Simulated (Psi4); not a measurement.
germylsilane (H6GeSi), singlet, at a GFN2-xTB geometry.

Psi4 was given this input:
```
memory 2 GB

molecule mol {
0 1
Si   -1.567041    0.166939    0.037590
Ge    0.749571   -0.079853   -0.017980
H    -2.146440   -0.688106    1.073906
H    -1.925321    1.555707    0.326932
H    -2.150726   -0.204709   -1.251576
H     1.245743   -1.412990   -0.497010
H     1.480930    0.886275   -0.903769
H     1.448124    0.081968    1.300636
}

set {
  basis 3-21g
  reference rks
}

energy('pbe')
print_variables()
```

Q: What is the computed nuclear repulsion energy (PBE/3-21G (Psi4 1.11))?

A: 176.2205 Eh

Q: Estimate the total energy that PBE/3-21G returns for this input.

A: -2357.9793 Eh

Q: Estimate the dipole moment that PBE/3-21G returns for this input.

A: 0.32 D
